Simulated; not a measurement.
**CHFInO: which of two structures lies lower**

We compare I, a doublet given by its coordinates, with II, a doublet given by its coordinates. Both are gas-phase species (loosely bound parts included), relaxed with BLYP-D3(BJ)/def2-SVP.

I (Å):

```yaml
atoms:
  - { symbol: C, position_ang: [-0.7498, -2.7700, -1.1660] }
  - { symbol: F, position_ang: [-2.0900, -3.0655, -1.2752] }
  - { symbol: In, position_ang: [0.7826, -4.0737, -3.0208] }
  - { symbol: O, position_ang: [-0.1846, -2.0873, -2.0641] }
  - { symbol: H, position_ang: [-0.4301, -2.8319, -0.1033] }
```

Close contacts (Å): C1–F2 1.38, C1–In3 2.74, C1–O4 1.26, In3–O4 2.41, C1–H5 1.11.

II (Å):

```xyz
5

C    -0.9171   -2.5979   -0.8860
F     0.1219   -4.1058   -2.3310
In    0.4225   -2.3124   -3.3564
O    -2.1075   -2.6441   -0.8967
H    -0.2249   -3.0981   -0.1471
```

Close contacts (Å): C1–In3 2.82, C1–O4 1.19, F2–In3 2.09, C1–H5 1.13.

Energies in hartree; the thermal terms are from BLYP-D3(BJ)/def2-SVP harmonic frequencies (ideal gas, rigid rotor, one conformer each, 298.15 K, 1 atm) and include the zero-point energy:

```
                              I           II
E, CCSD(T)/def2-SVP  −402.364884  −402.373363
    E, MP2/def2-SVP  −402.320903  −402.334608
  E, MP2/def2-TZVPP  −402.937074  −402.948332
  zero-point energy     0.019328     0.016581
       H(298 K) − E     0.025278     0.023371
       G(298 K) − E    −0.011675    −0.015410
```

**Question.** Correct the CCSD(T) difference for the basis set by the MP2 change, then work out ΔE, ΔE₀, ΔH and ΔG for I → II in kJ/mol (1 Eh = 2625.50 kJ/mol) and the equilibrium ratio [II]/[I].

**Answer.** 1. Differences II − I: CCSD(T) −0.008479, MP2 in the small set −0.013705, MP2 in the large set −0.011258 Eh.
2. ΔE = −0.008479 + (−0.011258 − (−0.013705)) = −0.006032 Eh = −15.84 kJ/mol.
3. ΔE₀ = ΔE + ΔZPE = −0.006032 + (−0.002747) Eh = −23.05 kJ/mol.
4. ΔH = ΔE + (−0.001907) Eh = −20.84 kJ/mol.
5. ΔG = ΔE + (−0.003735) Eh = −25.64 kJ/mol, so ΔS = (ΔH − ΔG)/T = +16.1 J/(mol K).
6. kT = 0.9442 mEh, so K = [II]/[I] = exp(−ΔG/kT) = exp(+10.34) ≈ 3.1 × 10^4.

Structure II is favoured at this temperature. An error of 4 kJ/mol in ΔG would change K by a factor of 5. Mirror images and further conformers aren't counted.

Other levels gave ΔE = −2.8 (BLYP-D3(BJ)/def2-SVP); −30.4 (HF/def2-SVP); −36.0 (MP2/def2-SVP); −22.3 (CCSD(T)/def2-SVP) kJ/mol. Open shells are spin-unrestricted. The correlated steps freeze 7 core orbitals; the filled d shell of In is correlated, in a basis made for valence electrons. Atoms past krypton carry core potentials in the def2 sets, without spin–orbit terms. Programs: an electronic-structure code.

Time and hardware: 10 timed runs behind this (inputs of 5 atoms) took 6.3 s to 2 min of wall time each (median 17 s), on one thread of Intel Xeon 6975P-C (Granite Rapids). Launch command: `dft run input.yaml --threads 1 --pin off --max-ram 2610MiB --events-out events.jsonl --progress --plain --runs-dir runs`. The hosts were shared, so the times are rough. The program was a development build.
